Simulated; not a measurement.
Question: Ac13+, 76 electrons, occupied as [Xe] 4f14 5d8 (the NIST ground configuration). Calculated with a radial shooting solver on a logarithmic mesh with Libxc functionals: non-relativistic Kohn-Sham, TPSS, spin-polarised, spherical densities, point nucleus; open shells are filled with parallel spins first (spin-orbit coupling, left out, can overturn this in heavy ions); meta-GGA in the generalised Kohn-Sham scheme; relativity is left out, which matters for an element this heavy. Some entries of the table are withheld. Estimate them.

| orbital | occ. | eigenvalue (hartree) | <r^2> (bohr^2) |
|---|---|---|---|
| 1s down | 1 | -3454.713 | 0.0003856 |
| 1s up | 1 | -3454.713 | 0.0003856 |
| 2s up | 1 | -600.6994 | 0.005939 |
| 2s down | 1 | -600.6831 | 0.005939 |
| 2p up | 3 | -580.5221 | 0.004367 |
| 2p down | 3 | -580.5100 | 0.004367 |
| 3s up | 1 | -154.9543 | 0.03598 |
| 3s down | 1 | -154.9489 | 0.03597 |
| 3p up | 3 | -145.1940 | 0.03290 |
| 3p down | 3 | -145.1881 | 0.03290 |
| 3d up | 5 | -127.0365 | 0.02499 |
| 3d down | 5 | -127.0250 | 0.02499 |
| 4s up | 1 | -43.67759 | 0.1636 |
| 4s down | 1 | -43.66983 | 0.1636 |
| 4p up | 3 | -39.22837 | 0.1650 |
| 4p down | 3 | -39.21876 | 0.1650 |
| 4d up | 5 | -30.98047 | 0.1656 |
| 4d down | 5 | -30.96648 | 0.1656 |
| 4f up | 7 | -19.64142 | 0.1607 |
| 4f down | 7 | -19.62454 | 0.1604 |
| 5s up | 1 | -14.84184 | 0.6908 |
| 5s down | 1 | -14.75705 | 0.6902 |
| 5p up | 3 | (1) | 0.7501 |
| 5p down | 3 | (2) | 0.7499 |
| 5d up | 5 | -10.15059 | 0.9079 |
| 5d down | 3 | -10.06496 | 0.9102 |
| 6s up | 0 | (3) | (4) |
| 6s down | 0 | (5) | (6) |
| 6p up | 0 | -6.32377 | 2.723 |
| 6p down | 0 | -6.29175 | 2.739 |

Answer: 
(1) 5p up eigenvalue (hartree): -13.13736
(2) 5p down eigenvalue (hartree): -13.05111
(3) 6s up eigenvalue (hartree): -6.97793
(4) 6s up <r^2> (bohr^2): 2.439
(5) 6s down eigenvalue (hartree): -6.94168
(6) 6s down <r^2> (bohr^2): 2.453

Run time: the calculation behind this needed 0.23 s of wall time on one thread (processor not recorded).
